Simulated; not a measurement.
Q: All-electron atom: Bk3+ in [Rn] 5f7 7s1 (not the ground configuration). Method: Dirac Kohn-Sham, BLYP, spin-unpolarised, spherical densities, finite nucleus; open shells fill j = l - 1/2 first; Fermi nuclear charge, rms radius 5.82 fm (estimated from 0.836 A^(1/3) + 0.57 fm); computed with a radial shooting solver on a logarithmic mesh with Libxc functionals.

Spin-orbit splittings of the eigenvalues, e(l+1/2) - e(l-1/2), with zeta = 2 splitting/(2l+1) and mean radii in bohr:

shell  occ.  splitting (eV)  zeta (eV)  <r> j=l-1/2  <r> j=l+1/2
2p        6            4997       3331      0.04176      0.05270
3p        6            1167      778.2       0.1271       0.1467
3d       10           229.4      91.76       0.1260       0.1317
4p        6               ?          ?       0.2909       0.3288
4d       10           56.36      22.54       0.3234       0.3344
4f       14           15.33      4.381       0.3189       0.3243
5p        6           78.85      52.57       0.6213       0.7010
5d       10           11.81      4.724       0.7710       0.7982
5f        7           1.664     0.4753        1.113        1.140
6p        6           13.71      9.141        1.434        1.657

Estimate the 4p splitting.

A: 312.4 eV (zeta = 208.3 eV).

Run time: the calculation behind this took 0.17 s (wall time) on one thread (processor not recorded).
